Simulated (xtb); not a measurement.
H$_{3}$Si$_{2}$, charge +1, singlet, at a GFN2-xTB geometry (a state made from the parent by changing its charge). Base run: xtb with GFN2-xTB.

Geometry (Å):
```xyz
5

Si     1.3677    -0.0247    -0.0239
Si    -1.0530     0.0190     0.0184
H     -1.4482     1.4106    -0.2362
H     -1.4538    -0.4390     1.3553
H     -1.5039    -0.8920    -1.0419
```
Charge +1, spin multiplicity 1.
All else is at xtb's defaults.
Base energy -4.49531 Eh.

The base run was repeated with changes; each row names its change, and settings that it needs were set with it.

```
change           ΔE vs base (mEh)  HOMO-LUMO gap (eV)  G_solv (kcal/mol)  SCF cycles
---------------  ----------------  ------------------  -----------------  ----------
base                        0.000                1.44                  -          14
etemp = 3000               -3.425                1.38                  -          16
acc = 30                    0.000                1.44                  -          11
alpb = water              -71.661                1.44             -45.00          13
alpb = methanol           -68.433                1.44             -42.96          14
gbsa = water              -70.344                1.44             -44.18          14
gbsa = chcl3              -70.350                1.44             -44.17          14
```

ALPB and GBSA are two models with their own fitted parameters for each solvent, which aren't always the measured dielectric constant.
